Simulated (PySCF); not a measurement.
# Removing the step error of a finite difference

System: C2H8AlClS, singlet, at a GFN2-xTB geometry (such geometries of metal compounds can be far from the true shape). Level: PBE0/6-31G, polarisability in PySCF. Sums are taken with unrounded values, so a last digit can differ.

Second differences of the energy in a field along z gave a polarisability along z of 66.904 bohr³ at step 0.005 and 67.039 bohr³ at step 0.02 (atomic units).

### Question
Extrapolate to zero step.

### Answer
The leading error of a symmetric difference goes as h², so A(h) = A0 + c h². Then c = (67.039 - (66.904))/(0.02² - 0.005²) = 361 (atomic units) and A0 = 66.904 - c × 0.005² = 66.895 bohr³. The analytic value from the same program and level is 66.895 bohr³: the smaller step missed it by 0.009, the extrapolation by 0.000.
